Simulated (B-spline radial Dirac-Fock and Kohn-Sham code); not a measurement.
# Ionisation of each subshell: Lr⁸⁺

System: the Lr⁸⁺ ion, configuration [Rn] 5f9; nuclear rms radius 5.9465 fm (A = 266).

Input of the calculation (task.json; shells as n, l, electrons):

```json
{"items": [{
  "Z": 103,
  "q": 8,
  "cfg": [[1, 0, 2], [2, 0, 2], [2, 1, 6], [3, 0, 2], [3, 1, 6], [3, 2, 10], [4, 0, 2], [4, 1, 6], [4, 2, 10], [4, 3, 14], [5, 0, 2], [5, 1, 6], [5, 2, 10], [5, 3, 9], [6, 0, 2], [6, 1, 6]],
  "A": 266,
  "rrms": 5.9465,
  "do": ["binding"]
}]}
```

Launch: `python xray_run.py task.json out`

These are calculated numbers from a radial B-spline solver; the model is Dirac-Fock (average of configuration) total-energy differences with a finite nucleus, the Breit interaction including its frequency dependence, and self-energy and vacuum-polarisation corrections. Electron correlation is not included. Energies are counted from the vacuum level.

All terms are in eV, carry their sign (relaxation lowers the binding energy) and add up to the binding energy; ⟨r⟩ is the mean radius of the orbital in the initial state.

```tsv
subshell	−ε (Koopmans)	relaxation	Gaunt	retardation	QED	binding energy	⟨r⟩ (bohr)
1s	154321.2	-114.33	-796.46	77.69	-385.74	153102.4	0.011
2s	30471.1	-67.07	-103.66	8.49	-69.01	30239.8	0.047
2p1/2	29491.9	-73.97	-172.56	14.49	-9.81	29250.0	0.037
2p3/2	22656.3	-65.02	-101.53	25.89	-9.89	22505.8	0.049
3s	8158.1	-37.56	-21.72	1.90	-16.06	8084.6	0.123
3p1/2	7706.8	-39.53	-35.47	2.33	-2.77	7631.3	0.115
3p3/2	6072.5	-34.64	-20.29	5.46	-2.80	6020.2	0.136
3d3/2	5379.8	-38.84	-15.56	1.60	1.01	5328.0	0.117
3d5/2	5075.5	-37.34	-11.03	1.74	0.30	5029.2	0.123
4s	2360.7	-17.30	-5.37	0.48	-4.43	2334.1	0.265
4p1/2	2148.2	-17.63	-8.84	0.54	-0.65	2121.6	0.262
4p3/2	1693.5	-15.10	-4.52	1.38	-0.70	1674.6	0.301
4d3/2	1361.4	-15.65	-2.82	0.24	0.32	1343.5	0.294
4d5/2	1281.8	-14.95	-1.69	0.29	0.13	1265.6	0.305
4f5/2	844.6	-16.36	-0.20	-0.12	0.33	828.2	0.287
4f7/2	822.4	-15.97	0.32	-0.11	0.25	806.9	0.292
5s	674.2	-6.40	-1.31	0.10	-1.20	665.4	0.538
5p1/2	582.3	-6.17	-2.13	0.11	-0.14	574.0	0.552
5p3/2	461.2	-4.85	-0.96	0.34	-0.15	455.6	0.629
5d3/2	323.5	-4.28	-0.42	0.03	0.10	318.9	0.679
5d5/2	305.0	-3.95	-0.17	0.04	0.06	301.0	0.704
5f	147.7	-2.61	0.19	-0.04	0.07	145.3	0.869
6s	202.5	-1.03	-0.30	0.02	-0.29	200.9	1.110
6p1/2	168.1	-0.94	-0.45	0.02	-0.03	166.7	1.182
6p3/2	140.7	-0.59	-0.19	0.07	-0.02	140.0	1.354
```

For the deepest level, K (1s), the Breit terms make up -0.469 % of the binding energy, QED -0.252 % and orbital relaxation -0.075 %.

Spin-orbit splittings: 2p 6744.2 eV, 3p 1611.1 eV, 3d 298.8 eV, 4p 447.0 eV, 4d 77.95 eV, 4f 21.38 eV, 5p 118.4 eV, 5d 17.98 eV.

Going to the tabulated ground configuration of the next ion removes an electron from O6,7 (5f), computed at 145.3 eV. NIST lists 143 ± 2.2 eV as the ionisation energy of this species (theoretical), -2.34 eV from the computed value. Where a p, d or f shell is open in either ion the computed value averages over both j values and all terms, while the table refers to the lowest levels; that difference holds spin-orbit splitting (largest in heavy or highly charged ions), term energies where several electrons share open shells, and correlation, and it can reach 10 % or more.
